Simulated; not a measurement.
All-electron atom: Hs I in [Rn] 5f14 6d6 7s2. All-electron calculation, scalar-relativistic Kohn-Sham, PBEsol, spin-polarised, spherical densities, finite nucleus; open shells are filled with parallel spins first (spin-orbit coupling, left out, can overturn this in heavy ions); Fermi nuclear charge, rms radius 5.97 fm (estimated from 0.836 A^(1/3) + 0.57 fm). Program: a radial shooting solver on a logarithmic mesh with Libxc functionals.

Radial electron density D(r) = 4 pi r^2 rho(r):

```
   r/bohr * D(r) (the largest magnitude, 224, reaches the edge; | marks zero)
 0.002621 |                              *
 0.003076 |                                 *
 0.003609 |                                    *
 0.004202 |                                      *
 0.004931 |                                        *
 0.005787 |                                        *
 0.006736 |                                        *
 0.007905 |                                      *
 0.009277 |                                     *
   0.0108 |                                   *
  0.01267 |                                  *
  0.01487 |                                  *
  0.01731 |                                     *
  0.02032 |                                          *
  0.02384 |                                               *
  0.02776 |                                                    *
  0.03257 |                                                      *
  0.03823 |                                                    *
   0.0445 |                                                *
  0.05222 |                                            *
  0.06129 |                                           *
  0.07135 |                                              *
  0.08372 |                                                   *
  0.09825 |                                                     *
   0.1144 |                                                 *
   0.1342 |                                         *
   0.1575 |                                    *
   0.1834 |                                     *
   0.2152 |                                         *
   0.2525 |                                       *
    0.294 |                               *
    0.345 |                     *
   0.4049 |                *
   0.4713 |               *
   0.5531 |                *
   0.6491 |             *
   0.7556 |          *
   0.8867 |       *
    1.041 |     *
    1.211 |   *
    1.422 |  *
    1.668 | *
    1.942 |*
    2.279 |*
    2.675 |*
    3.114 *
    3.654 *
    4.288 *
    4.992 *
    5.858 *
    6.874 *
    8.003 *
    9.391 *
```

D(r) has 5 maxima, at r = 0.00588, 0.0331, 0.0952, 0.226, 0.519 bohr, and minima at 0.0131, 0.0584, 0.164, 0.439 bohr, inside which lie 1.78, 10.54, 30.35, 63.01 electrons.

The calculation behind this needed 0.42 s (wall time) on one thread (processor not recorded).
